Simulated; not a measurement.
Molecular dynamics of CH4NSb

input.yaml

```yaml
crystal:
  periodic: [false, false, false]
  atoms:
    - { symbol: C, position_ang: [-0.811264, -0.431597, -0.647984] }
    - { symbol: "N", position_ang: [-0.490202, -0.300632, 0.586815] }
    - { symbol: Sb, position_ang: [1.452007, 0.151664, 1.3688] }
    - { symbol: H, position_ang: [-1.878348, -0.443048, -0.924787] }
    - { symbol: H, position_ang: [-0.084238, -0.543076, -1.472922] }
    - { symbol: H, position_ang: [-0.266971, 0.859399, 1.232971] }
    - { symbol: H, position_ang: [2.079013, 0.707291, -0.142895] }
basis:
  gaussian: { orbitals: def2-SVP }
hamiltonian:
  xc: r2scanh
md:
  timestep: 0.5
  n_steps: 200
  ensemble: nve
  temperature: 300.0
  initial_velocities: maxwell_boltzmann
  seed: 12041
```

Command:

```bash
$ dft run input.yaml --threads 2 --pin off --max-ram 3072MiB --backend cpu --events-out ev --progress --plain --runs-dir out
```

It starts at the highest image of a converged band, a first-order saddle point between two minima.

Output, in part (one step line in 3, the closing report, with atoms numbered from 0):

```
md step     0: t =     0.00 fs  T =   300.0 K  F+E_penalty+E_count = -9124.90084149 eV  E_kin = 0.193890 eV  conserved = -9124.70695149 eV  (26 SCF iters)
md step     3: t =     1.50 fs  T =   269.1 K  F+E_penalty+E_count = -9124.88069295 eV  E_kin = 0.173938 eV  conserved = -9124.70675535 eV  (31 SCF iters)
md step     6: t =     3.00 fs  T =   208.4 K  F+E_penalty+E_count = -9124.84123245 eV  E_kin = 0.134672 eV  conserved = -9124.70656063 eV  (31 SCF iters)
md step     9: t =     4.50 fs  T =   158.9 K  F+E_penalty+E_count = -9124.80916823 eV  E_kin = 0.102684 eV  conserved = -9124.70648432 eV  (31 SCF iters)
md step    12: t =     6.00 fs  T =   143.0 K  F+E_penalty+E_count = -9124.79879505 eV  E_kin = 0.092448 eV  conserved = -9124.70634694 eV  (31 SCF iters)
md step    15: t =     7.50 fs  T =   190.0 K  F+E_penalty+E_count = -9124.82905191 eV  E_kin = 0.122808 eV  conserved = -9124.70624372 eV  (31 SCF iters)
md step    18: t =     9.00 fs  T =   320.7 K  F+E_penalty+E_count = -9124.91360318 eV  E_kin = 0.207299 eV  conserved = -9124.70630370 eV  (30 SCF iters)
md step    21: t =    10.50 fs  T =   528.9 K  F+E_penalty+E_count = -9125.04820295 eV  E_kin = 0.341851 eV  conserved = -9124.70635185 eV  (30 SCF iters)
md step    24: t =    12.00 fs  T =   815.0 K  F+E_penalty+E_count = -9125.23304154 eV  E_kin = 0.526712 eV  conserved = -9124.70632912 eV  (29 SCF iters)
md step    27: t =    13.50 fs  T =  1196.8 K  F+E_penalty+E_count = -9125.47997498 eV  E_kin = 0.773479 eV  conserved = -9124.70649578 eV  (29 SCF iters)
md step    30: t =    15.00 fs  T =  1655.1 K  F+E_penalty+E_count = -9125.77673421 eV  E_kin = 1.069717 eV  conserved = -9124.70701713 eV  (29 SCF iters)
md step    33: t =    16.50 fs  T =  2086.7 K  F+E_penalty+E_count = -9126.05656510 eV  E_kin = 1.348638 eV  conserved = -9124.70792744 eV  (29 SCF iters)
md step    36: t =    18.00 fs  T =  2328.9 K  F+E_penalty+E_count = -9126.21351449 eV  E_kin = 1.505200 eV  conserved = -9124.70831417 eV  (27 SCF iters)
md step    39: t =    19.50 fs  T =  2317.9 K  F+E_penalty+E_count = -9126.20597023 eV  E_kin = 1.498070 eV  conserved = -9124.70790019 eV  (29 SCF iters)
md step    42: t =    21.00 fs  T =  2133.3 K  F+E_penalty+E_count = -9126.08605819 eV  E_kin = 1.378735 eV  conserved = -9124.70732363 eV  (29 SCF iters)
md step    45: t =    22.50 fs  T =  1892.8 K  F+E_penalty+E_count = -9125.93014501 eV  E_kin = 1.223296 eV  conserved = -9124.70684864 eV  (27 SCF iters)
md step    48: t =    24.00 fs  T =  1693.5 K  F+E_penalty+E_count = -9125.80114049 eV  E_kin = 1.094519 eV  conserved = -9124.70662168 eV  (28 SCF iters)
md step    51: t =    25.50 fs  T =  1582.8 K  F+E_penalty+E_count = -9125.72960495 eV  E_kin = 1.022935 eV  conserved = -9124.70667035 eV  (26 SCF iters)
md step    54: t =    27.00 fs  T =  1556.8 K  F+E_penalty+E_count = -9125.71289785 eV  E_kin = 1.006172 eV  conserved = -9124.70672535 eV  (26 SCF iters)
md step    57: t =    28.50 fs  T =  1603.4 K  F+E_penalty+E_count = -9125.74309688 eV  E_kin = 1.036250 eV  conserved = -9124.70684655 eV  (27 SCF iters)
md step    60: t =    30.00 fs  T =  1689.0 K  F+E_penalty+E_count = -9125.79895964 eV  E_kin = 1.091610 eV  conserved = -9124.70735000 eV  (26 SCF iters)
md step    63: t =    31.50 fs  T =  1706.6 K  F+E_penalty+E_count = -9125.81107204 eV  E_kin = 1.102977 eV  conserved = -9124.70809463 eV  (26 SCF iters)
md step    66: t =    33.00 fs  T =  1521.9 K  F+E_penalty+E_count = -9125.69158902 eV  E_kin = 0.983597 eV  conserved = -9124.70799225 eV  (25 SCF iters)
md step    69: t =    34.50 fs  T =  1184.1 K  F+E_penalty+E_count = -9125.47175237 eV  E_kin = 0.765310 eV  conserved = -9124.70644267 eV  (25 SCF iters)
md step    72: t =    36.00 fs  T =   988.0 K  F+E_penalty+E_count = -9125.34438526 eV  E_kin = 0.638521 eV  conserved = -9124.70586433 eV  (26 SCF iters)
md step    75: t =    37.50 fs  T =  1040.0 K  F+E_penalty+E_count = -9125.37933735 eV  E_kin = 0.672124 eV  conserved = -9124.70721317 eV  (26 SCF iters)
md step    78: t =    39.00 fs  T =  1100.5 K  F+E_penalty+E_count = -9125.41899664 eV  E_kin = 0.711229 eV  conserved = -9124.70776726 eV  (25 SCF iters)
md step    81: t =    40.50 fs  T =  1026.7 K  F+E_penalty+E_count = -9125.37088890 eV  E_kin = 0.663584 eV  conserved = -9124.70730528 eV  (26 SCF iters)
md step    84: t =    42.00 fs  T =   873.3 K  F+E_penalty+E_count = -9125.27128226 eV  E_kin = 0.564387 eV  conserved = -9124.70689556 eV  (26 SCF iters)
md step    87: t =    43.50 fs  T =   713.2 K  F+E_penalty+E_count = -9125.16755704 eV  E_kin = 0.460910 eV  conserved = -9124.70664747 eV  (26 SCF iters)
md step    90: t =    45.00 fs  T =   598.4 K  F+E_penalty+E_count = -9125.09306074 eV  E_kin = 0.386722 eV  conserved = -9124.70633831 eV  (27 SCF iters)
md step    93: t =    46.50 fs  T =   586.7 K  F+E_penalty+E_count = -9125.08546446 eV  E_kin = 0.379207 eV  conserved = -9124.70625793 eV  (27 SCF iters)
md step    96: t =    48.00 fs  T =   694.7 K  F+E_penalty+E_count = -9125.15543401 eV  E_kin = 0.448979 eV  conserved = -9124.70645507 eV  (27 SCF iters)
md step    99: t =    49.50 fs  T =   885.7 K  F+E_penalty+E_count = -9125.27909877 eV  E_kin = 0.572425 eV  conserved = -9124.70667392 eV  (27 SCF iters)
md step   102: t =    51.00 fs  T =  1110.6 K  F+E_penalty+E_count = -9125.42479441 eV  E_kin = 0.717772 eV  conserved = -9124.70702200 eV  (26 SCF iters)
md step   105: t =    52.50 fs  T =  1300.1 K  F+E_penalty+E_count = -9125.54755405 eV  E_kin = 0.840230 eV  conserved = -9124.70732384 eV  (26 SCF iters)
md step   108: t =    54.00 fs  T =  1406.9 K  F+E_penalty+E_count = -9125.61617074 eV  E_kin = 0.909304 eV  conserved = -9124.70686695 eV  (26 SCF iters)
md step   111: t =    55.50 fs  T =  1514.5 K  F+E_penalty+E_count = -9125.68506861 eV  E_kin = 0.978792 eV  conserved = -9124.70627655 eV  (29 SCF iters)
md step   114: t =    57.00 fs  T =  1714.9 K  F+E_penalty+E_count = -9125.81530922 eV  E_kin = 1.108351 eV  conserved = -9124.70695846 eV  (29 SCF iters)
md step   117: t =    58.50 fs  T =  1897.6 K  F+E_penalty+E_count = -9125.93412012 eV  E_kin = 1.226408 eV  conserved = -9124.70771171 eV  (29 SCF iters)
md step   120: t =    60.00 fs  T =  1935.3 K  F+E_penalty+E_count = -9125.95829982 eV  E_kin = 1.250804 eV  conserved = -9124.70749617 eV  (30 SCF iters)
md step   123: t =    61.50 fs  T =  1874.5 K  F+E_penalty+E_count = -9125.91844071 eV  E_kin = 1.211468 eV  conserved = -9124.70697262 eV  (30 SCF iters)
md step   126: t =    63.00 fs  T =  1831.2 K  F+E_penalty+E_count = -9125.89029659 eV  E_kin = 1.183527 eV  conserved = -9124.70676991 eV  (30 SCF iters)
md step   129: t =    64.50 fs  T =  1861.3 K  F+E_penalty+E_count = -9125.90987941 eV  E_kin = 1.202936 eV  conserved = -9124.70694378 eV  (30 SCF iters)
md step   132: t =    66.00 fs  T =  1940.4 K  F+E_penalty+E_count = -9125.96123064 eV  E_kin = 1.254067 eV  conserved = -9124.70716333 eV  (29 SCF iters)
md step   135: t =    67.50 fs  T =  2022.7 K  F+E_penalty+E_count = -9126.01461297 eV  E_kin = 1.307269 eV  conserved = -9124.70734402 eV  (28 SCF iters)
md step   138: t =    69.00 fs  T =  2058.4 K  F+E_penalty+E_count = -9126.03828633 eV  E_kin = 1.330366 eV  conserved = -9124.70791997 eV  (28 SCF iters)
md step   141: t =    70.50 fs  T =  1944.2 K  F+E_penalty+E_count = -9125.96494739 eV  E_kin = 1.256511 eV  conserved = -9124.70843632 eV  (29 SCF iters)
md step   144: t =    72.00 fs  T =  1637.1 K  F+E_penalty+E_count = -9125.76530605 eV  E_kin = 1.058065 eV  conserved = -9124.70724103 eV  (29 SCF iters)
md step   147: t =    73.50 fs  T =  1405.1 K  F+E_penalty+E_count = -9125.61383431 eV  E_kin = 0.908133 eV  conserved = -9124.70570106 eV  (29 SCF iters)
md step   150: t =    75.00 fs  T =  1506.4 K  F+E_penalty+E_count = -9125.68087527 eV  E_kin = 0.973596 eV  conserved = -9124.70727879 eV  (29 SCF iters)
md step   153: t =    76.50 fs  T =  1653.7 K  F+E_penalty+E_count = -9125.77746058 eV  E_kin = 1.068760 eV  conserved = -9124.70870094 eV  (29 SCF iters)
md step   156: t =    78.00 fs  T =  1535.6 K  F+E_penalty+E_count = -9125.70042562 eV  E_kin = 0.992476 eV  conserved = -9124.70794969 eV  (28 SCF iters)
md step   159: t =    79.50 fs  T =  1236.9 K  F+E_penalty+E_count = -9125.50631780 eV  E_kin = 0.799433 eV  conserved = -9124.70688528 eV  (30 SCF iters)
md step   162: t =    81.00 fs  T =   948.6 K  F+E_penalty+E_count = -9125.31965379 eV  E_kin = 0.613112 eV  conserved = -9124.70654149 eV  (29 SCF iters)
md step   165: t =    82.50 fs  T =   746.4 K  F+E_penalty+E_count = -9125.18883684 eV  E_kin = 0.482375 eV  conserved = -9124.70646134 eV  (31 SCF iters)
md step   168: t =    84.00 fs  T =   645.2 K  F+E_penalty+E_count = -9125.12336482 eV  E_kin = 0.416988 eV  conserved = -9124.70637644 eV  (31 SCF iters)
md step   171: t =    85.50 fs  T =   653.5 K  F+E_penalty+E_count = -9125.12886554 eV  E_kin = 0.422348 eV  conserved = -9124.70651770 eV  (31 SCF iters)
md step   174: t =    87.00 fs  T =   731.8 K  F+E_penalty+E_count = -9125.18009496 eV  E_kin = 0.472937 eV  conserved = -9124.70715805 eV  (31 SCF iters)
md step   177: t =    88.50 fs  T =   751.4 K  F+E_penalty+E_count = -9125.19347451 eV  E_kin = 0.485649 eV  conserved = -9124.70782553 eV  (31 SCF iters)
md step   180: t =    90.00 fs  T =   603.5 K  F+E_penalty+E_count = -9125.09732732 eV  E_kin = 0.390052 eV  conserved = -9124.70727494 eV  (31 SCF iters)
md step   183: t =    91.50 fs  T =   414.6 K  F+E_penalty+E_count = -9124.97388347 eV  E_kin = 0.267961 eV  conserved = -9124.70592270 eV  (31 SCF iters)
md step   186: t =    93.00 fs  T =   427.8 K  F+E_penalty+E_count = -9124.98275868 eV  E_kin = 0.276465 eV  conserved = -9124.70629363 eV  (31 SCF iters)
md step   189: t =    94.50 fs  T =   581.6 K  F+E_penalty+E_count = -9125.08335799 eV  E_kin = 0.375860 eV  conserved = -9124.70749756 eV  (27 SCF iters)
md step   192: t =    96.00 fs  T =   645.6 K  F+E_penalty+E_count = -9125.12474546 eV  E_kin = 0.417224 eV  conserved = -9124.70752098 eV  (27 SCF iters)
md step   195: t =    97.50 fs  T =   581.9 K  F+E_penalty+E_count = -9125.08306013 eV  E_kin = 0.376081 eV  conserved = -9124.70697937 eV  (27 SCF iters)
md step   198: t =    99.00 fs  T =   480.2 K  F+E_penalty+E_count = -9125.01703895 eV  E_kin = 0.310353 eV  conserved = -9124.70668594 eV  (26 SCF iters)
md step   200: t =   100.00 fs  T =   424.2 K  F+E_penalty+E_count = -9124.98072606 eV  E_kin = 0.274148 eV  conserved = -9124.70657844 eV  (27 SCF iters)
Total energy: -9124.98073428 eV, -335.3368568506 hartree
Atom 0 at    -0.712098    -0.304412    -0.552418 Å, force     0.411426     0.651014    -0.600192 eV/Å
Atom 1 at    -0.371963    -0.633769     0.609539 Å, force     1.044798     0.713171     0.710481 eV/Å
Atom 2 at     1.410174     0.164980     1.356619 Å, force    -0.121925     0.794624    -0.222877 eV/Å
Atom 3 at    -1.345233     0.580319    -0.800685 Å, force    -0.371787    -0.085360     0.052809 eV/Å
Atom 4 at    -0.277653    -0.779831    -1.462802 Å, force    -0.306687    -0.399266    -0.196307 eV/Å
Atom 5 at     1.487413     2.104110     1.171257 Å, force    -0.546028    -1.563864     0.036349 eV/Å
Atom 6 at     2.213390     0.181189    -0.198525 Å, force    -0.109796    -0.110320     0.219737 eV/Å
Dipole moment:     0.146460     0.059645    -0.145369 e Å
```

All steps were run. The conserved energy stayed within 0.25 meV per atom of its start (net change 0.053 meV per atom), so the integration is sound. The kinetic energy rose, since the run started high on the potential surface and went downhill. A run of 0.1 ps of so small a system gives no equilibrium averages. The orbitals stay closed-shell, which can raise the energy where a bond breaks towards radicals; this wasn't checked here.

Between its relaxed ends the band would form N2–H6 and break Sb3–H6. These pairs go: N2–H6 1.35 → 3.36 Å, Sb3–H6 1.86 → 1.95 Å. In the last frame they stand as before the step (other bonds may differ from the relaxed reactants and products). It ends as one piece, CH4NSb. Pairs count as bonded within 1.25 times the sum of covalent radii (0.12 Å more for H–H).

Last frame:

```xyz
7
Properties=species:S:1:pos:R:3
C -0.712 -0.304 -0.552
N -0.372 -0.634 0.610
Sb 1.410 0.165 1.357
H -1.345 0.580 -0.801
H -0.278 -0.780 -1.463
H 1.487 2.104 1.171
H 2.213 0.181 -0.199
```

Run time: 7.5 min on 2 threads of Arm Neoverse V2, on a shared host, peak memory 0.18 GiB.
